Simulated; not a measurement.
Mulliken charges of CH₃F₂GaO (`C[O][Ga]([F])[F]`) from r2SCAN/def2-TZVPP (PBE0-D4/def2-TZVP geometry).

| atom | x (Å) | y (Å) | z (Å) | charge (e) |
| --- | --- | --- | --- | --- |
| C1 | -0.364 | -0.730 | 0.978 | 0.021 |
| O2 | 0.550 | 0.269 | 0.560 | -0.373 |
| Ga3 | 0.545 | 0.927 | -1.061 | 0.871 |
| F4 | -0.596 | 0.386 | -2.257 | -0.362 |
| F5 | 1.676 | 2.145 | -1.540 | -0.345 |
| H6 | -0.943 | -0.351 | 1.825 | 0.061 |
| H7 | 0.194 | -1.611 | 1.305 | 0.061 |
| H8 | -1.061 | -1.034 | 0.191 | 0.065 |

Q: By hand: the dipole of these point charges (1 e Å = 4.8032 D).

A: Σ q r = (-0.215, -0.375, 0.439) e Å, of length 0.616 e Å = 2.96 D.

Q: How does the dipole of the full density compare? (Estimate.)

A: Computed: (-0.182, -0.293, 0.314) e Å, 2.24 D; the point charges give 1.32 times that, at 3° from its direction.

Point charges leave out the atoms' own dipoles, such as those of lone pairs, and Mulliken's split depends on the basis, so the two needn't agree.

Wall times of runs on this molecule (8 atoms): PBE0-D4/def2-TZVPP single point, 7 s; PBE0-D4/def2-TZVP relaxation, 2 min; PBE0-D4/def2-TZVP vibrational analysis, 5.2 min. They ran on 4 threads (processor not recorded). The program was a development build.
